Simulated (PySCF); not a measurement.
Compound: C5H4OS.
Structure used (GFN2-xTB), in Å, numbered top down from 1:
```
atom  x, y, z in Å
O1    -2.6864    0.5517    0.5622
C2    -1.8331   -0.2312    0.2268
C3    -0.4154    0.0698    0.0810
C4     0.5721   -0.8765   -0.3177
C5     1.8118   -0.3392   -0.3745
S6     1.8150    1.3322    0.0552
C7     0.1315    1.3073    0.3133
H8    -2.0836   -1.2856   -0.0050
H9     0.3496   -1.9029   -0.5472
H10    2.7344   -0.8142   -0.6422
H11   -0.3905    2.1913    0.6222
```

Mayer bond orders were computed from the PBE0/pcSseg-1 density (PySCF). One conformer (not necessarily the lowest) at the GFN2-xTB geometry, without solvent, vibrations or thermal averaging.

Problem. The orders 1.02, 1.17, 1.24, 1.49, 1.60, 2.00 belong to the bonds O1–C2, C2–C3, C4–C5, C5–S6, S6–C7, C7–C3, in another order. Match them.

Solution. C2–C3 1.02; C5–S6 1.17; S6–C7 1.24; C7–C3 1.49; C4–C5 1.60; O1–C2 2.00.

Problem. Set the orders of all bonds between heavy atoms beside their lengths and the difference of the ESP-fitted charges at their ends.

Solution. 
| bond | Mayer order | length (Å) | q(first) − q(second) (e) |
| --- | --- | --- | --- |
| O1–C2 | 1.999 | 1.206 | -0.864 |
| C4–C5 | 1.597 | 1.352 | -0.131 |
| C7–C3 | 1.492 | 1.373 | -0.264 |
| S6–C7 | 1.238 | 1.703 | +0.316 |
| C3–C4 | 1.200 | 1.425 | +0.356 |
| C5–S6 | 1.168 | 1.726 | -0.277 |
| C2–C3 | 1.019 | 1.457 | +0.367 |

The Mayer order sums products of elements of PS (density times overlap matrix) between the two atoms' basis functions, so it depends on the basis set.

Time and hardware: the PBE0/pcSseg-1 NMR shielding run behind this (11 atoms in its input) took 12 s of wall time on one thread (processor not recorded).
